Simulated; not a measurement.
The numbers below are computed, except where a source is named.
Species: Se. Configuration: [Ar] 3d8 4s2 4p4 4f2 (not the ground configuration).

Level of theory: scalar-relativistic Kohn-Sham, exchange-only PBE, spin-unpolarised, spherical densities, finite nucleus; Fermi nuclear charge, rms radius 4.14 fm (a radial shooting solver on a logarithmic mesh with Libxc functionals).

Energy parts (eV):
| part | energy |
|---|---|
| total | -65932.542 |
| kinetic | 67325.144 |
| electron-nucleus | -157782.545 |
| Hartree | 26819.296 |
| exchange | -2294.437 |

Orbitals (lengths in bohr, moments of r in powers of bohr; <r^-3> diverges for s and p1/2; r(max) is where P^2 peaks; r(90%) holds 90 % of the orbital's charge):
orbital  occ.  eigenvalue (eV)  r(90%)   r(max)    <r^-3>      <r>
1s          2        -12553.23  0.0788  0.02880         -  0.04409
2s          2        -1657.323   0.303   0.1645         -   0.1959
2p          6        -1463.680   0.279   0.1318      1226   0.1711
3s          2        -255.4347   0.838   0.4983         -   0.5646
3p          6        -194.5040   0.876   0.4948     183.1   0.5754
3d          8         -94.2385   0.960   0.4404     22.12   0.5886
4s          2         -37.0773    2.30    1.381         -    1.570
4p          4         -23.3186    2.71    1.549     19.89    1.814
4f          2          -0.3345    17.6    8.952  0.002319    11.32

The highest occupied level is 4f at -0.335 eV. The density falls to 0.001 e/bohr^3 at r = 3.67 bohr. The electron density at the nucleus is 4.032e+04 e/bohr^3 (large components only). Summed over all electrons, <r^2> = 329.1 bohr^2, which gives a Langevin (diamagnetic) susceptibility term of -261 x 10^-6 cm^3/mol.

Empty levels of this run are not shown, since the potential may be unsettled where no density lies.

The calculation behind this took 0.2 s of wall time on one thread (processor not recorded).
